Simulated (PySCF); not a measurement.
The aim was a calculation of C₄H₁₄Ga₂, singlet, at the geometry of the source list with WB97X/STO-3G (PySCF).

Here is a job for PySCF.
```python
from pyscf import gto, scf, dft

mol = gto.Mole()
mol.atom = '''
    Ga    1.40220000    0.01000000    0.01130000
    Ga   -1.41560000    0.01510000   -0.01860000
    H    -0.01080000    1.25940000   -0.00460000
    C     2.17890000   -0.00330000    1.88790000
    H     2.08550000   -0.99680000    2.33800000
    H     1.64900000    0.71030000    2.52730000
    H     3.23910000    0.26650000    1.88230000
    C     2.18010000   -0.00110000   -1.85930000
    H     2.59870000   -0.98350000   -2.10350000
    H     2.97740000    0.74120000   -1.97210000
    H     1.39360000    0.22480000   -2.58700000
    H    -0.01060000   -1.22040000   -0.02160000
    C    -2.15770000   -0.00350000    1.86600000
    H    -2.73730000   -0.91130000    2.06010000
    H    -2.80870000    0.85650000    2.05360000
    H    -1.32680000    0.03160000    2.57830000
    C    -2.19940000    0.00450000   -1.88880000
    H    -2.39890000   -1.02090000   -2.21870000
    H    -1.49800000    0.45930000   -2.59630000
    H    -3.14070000    0.56170000   -1.93430000
'''
mol.basis = 'sto-3g'
mol.verbose = 5
mol.build()

mf = dft.RKS(mol)
mf.xc = 'w97x'
mf.kernel()
```

The log (banner, timings and long lists left out):

```
[INPUT] 0    0    [3    /1   ]  2.9412494         -0.09996723
                                0.6834831         0.39951283
                                0.2222899         0.70011547
[INPUT] 1    0    [3    /1   ]  2.9412494         0.15591627
                                0.6834831         0.60768372
                                0.2222899         0.39195739

nuclear repulsion = 731.702779836716
number of shells = 42
number of NR pGTOs = 210
number of NR cGTOs = 70
basis = sto-3g
ecp = {}

******** <class 'pyscf.dft.rks.RKS'> ********
method = RKS
initial guess = minao
damping factor = 0
level_shift factor = 0
DIIS = <class 'pyscf.scf.diis.CDIIS'>
diis_start_cycle = 1
diis_space = 8
diis_damp = 0
SCF conv_tol = 1e-09
SCF conv_tol_grad = None
SCF max_cycles = 50
direct_scf = True
direct_scf_tol = 1e-13
XC library pyscf.dft.libxc version 7.1.2
    S. Lehtola, C. Steigemann, M. J. T. Oliveira, and M. A. L. Marques,  SoftwareX 7, 1–5 (2018)
XC functionals = w97x
Traceback (most recent call last):
  File "input.py", line 32, in <module>
  File "<string>", line 2, in kernel
  File "site-packages/pyscf/scf/hf.py", line 2089, in scf
  File "site-packages/pyscf/dft/rks.py", line 556, in dump_flags
  File "site-packages/pyscf/dft/rks.py", line 367, in dump_flags
  File "site-packages/pyscf/dft/libxc.py", line 301, in xc_reference
  File "site-packages/pyscf/dft/libxc.py", line 1435, in _get_xc
  File "site-packages/pyscf/dft/libxc.py", line 1426, in _get_system_xc
  File "site-packages/pyscf/dft/libxc.py", line 1279, in __init__
  File "site-packages/pyscf/dft/libxc.py", line 686, in parse_xc
  File "site-packages/pyscf/dft/libxc.py", line 637, in parse_token
KeyError: "LibXCFunctional: name 'W97X' not found."
```

Task: What went wrong, and how is it mended?

Result: The functional is misspelt as w97x. The program stops before any SCF cycle: `KeyError: "LibXCFunctional: name 'W97X' not found."`. Mend: type wb97x.
```diff
 mf = dft.RKS(mol)
-mf.xc = 'w97x'
+mf.xc = 'wb97x'
 mf.kernel()
```
The mended run converges to -3963.47905 Eh.
